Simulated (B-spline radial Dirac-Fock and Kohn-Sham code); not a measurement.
# Binding energies of At⁶⁺ at several levels of theory

System: At⁶⁺, configuration [Xe] 4f14 5d10 6s1.

The density-functional columns are spherical, spin-unpolarised Dirac-Kohn-Sham results without Breit or QED terms: −ε is minus the orbital energy of the initial state and ΔSCF the difference of two total energies. The reference in the last column comes from Dirac-Fock ΔSCF + Breit + QED. All numbers are from a B-spline atomic structure program, in eV; a selection of levels is shown. For the 1s level of heavy atoms much of the gap between ΔSCF and the reference is the Breit and QED part, -558.7 eV here; for other levels the error of the functional can be larger.

| level | PBE −ε | PBE ΔSCF | LDA −ε | LDA ΔSCF | Dirac-Fock |
| --- | --- | --- | --- | --- | --- |
| K (1s) | 95743.1 | 96427.3 | 95670.1 | 96351.8 | 95801.8 |
| L1 (2s) | 17400.3 | 17530.9 | 17389.1 | 17520.1 | 17569.6 |
| L2 (2p1/2) | 16745.1 | 16914.5 | 16739.7 | 16909.3 | 16858.9 |
| L3 (2p3/2) | 14145.3 | 14283.2 | 14142.7 | 14280.8 | 14288.9 |
| M1 (3s) | 4298.3 | 4339.6 | 4295.5 | 4336.8 | 4401.1 |
| M2 (3p1/2) | 3999.5 | 4043.9 | 3998.4 | 4042.9 | 4082.6 |
| M3 (3p3/2) | 3413.4 | 3452.8 | 3413.0 | 3452.5 | 3497.5 |
| M4 (3d3/2) | 2923.5 | 2970.6 | 2923.9 | 2971.0 | 2984.9 |
| M5 (3d5/2) | 2800.2 | 2845.5 | 2800.7 | 2846.0 | 2863.8 |
| N1 (4s) | 1066.1 | 1086.5 | 1064.8 | 1085.2 | 1126.6 |
| N2 (4p1/2) | 934.6 | 955.0 | 934.0 | 954.4 | 986.6 |
| N3 (4p3/2) | 788.2 | 807.3 | 787.6 | 806.7 | 839.3 |
| N4 (4d3/2) | 574.2 | 593.2 | 574.2 | 593.2 | 612.4 |
| N5 (4d5/2) | 546.8 | 565.5 | 546.9 | 565.5 | 584.9 |
| N6 (4f5/2) | 267.9 | 286.6 | 268.5 | 287.2 | 286.8 |
| N7 (4f7/2) | 261.4 | 280.0 | 262.0 | 280.5 | 280.5 |
| O2 (5p1/2) | 208.4 | 219.9 | 208.9 | 220.3 | 226.6 |
| O3 (5p3/2) | 178.4 | 189.1 | 178.6 | 189.3 | 196.7 |
| O4 (5d3/2) | 110.6 | 120.2 | 110.8 | 120.5 | 119.1 |
| O5 (5d5/2) | 106.5 | 115.9 | 106.7 | 116.2 | 115.1 |
| P1 (6s) | 81.32 | 87.72 | 81.92 | 88.28 | 85.08 |

**Question.** Order the estimates of the K (1s) level by their distance from the Dirac-Fock value, nearest first.
A. LDA ΔSCF
B. PBE −ε
C. PBE ΔSCF
D. LDA −ε

**Answer.** B (58.8 eV), D (131.7 eV), A (549.9 eV), C (625.4 eV).

An eigenvalue near the reference for a deep level is a cancellation of errors: it lacks relaxation, carries self-interaction and omits Breit and QED terms.

For the outermost level NIST gives 85.1 ± 2 eV (theoretical); the differences from it are PBE −ε -3.78, PBE ΔSCF +2.62, LDA −ε -3.18, LDA ΔSCF +3.18, Dirac-Fock -0.02 eV.

Values without a named source are computed, but for edge energies of neutral atoms, which are taken from tables.

Run time: one of the runs behind this needed 17 s (wall time) on one thread of Arm Neoverse N1. The host was shared with other jobs.
